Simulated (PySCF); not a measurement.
Isomers of C6H9FO2, from PBE0-D3(BJ)/def2-SVP geometry optimisation, gas phase (PySCF 2.14.0). One conformer each, no zero-point energy, no frequencies.

Question: Which is lower in electronic energy at this level?
A. `[F:1][C@@:2]1([CH:3]2[CH2:4][CH2:5]2)[CH2:6][O:7][CH2:8][O:9]1` with F1–C2–C3–C4 37°, C2–C3–C4–C5 -110°, F1–C2–C6–O7 109°, C2–C6–O7–C8 -16°, C6–O7–C8–O9 33°: A = 3692, B = 1194, C = 1141 MHz, dipole 1.05 D
B. `[CH3:1][CH2:2][O:3][C:4]1=[C:5]([F:6])[CH2:7][O:8][CH2:9]1` with C1–C2–O3–C4 178°, C2–O3–C4–C5 0°: A = 3148, B = 1060, C = 809.6 MHz, dipole 1.84 D

Answer: A. That is `F[C@@]1(C2CC2)COCO1`, 13.3 kcal/mol below the other.

```
             SMILES                                                   mapped SMILES      E (Eh)  relative (kcal/mol)  relative (kJ/mol)  dipole (D)
F[C@@]1(C2CC2)COCO1  [F:1][C@@:2]1([CH:3]2[CH2:4][CH2:5]2)[CH2:6][O:7][CH2:8][O:9]1  -483.43429                  0.0                0.0        1.05
     CCOC1=C(F)COC1      [CH3:1][CH2:2][O:3][C:4]1=[C:5]([F:6])[CH2:7][O:8][CH2:9]1  -483.41314                 13.3               55.5        1.84
```

As drawn, the lower has a three-membered ring, which the higher lacks; the higher has a C=C bond outside aromatic rings, which the lower lacks.

Cost: of two timed runs behind this (PBE0-D3(BJ)/def2-SVP geometry optimisation; inputs of 18 atoms), the shorter took 2.3 min of wall time and the longer 3.7 min, on one thread of Arm Neoverse N1 or Intel Xeon Platinum 8259CL. The hosts were shared, so the times are rough.
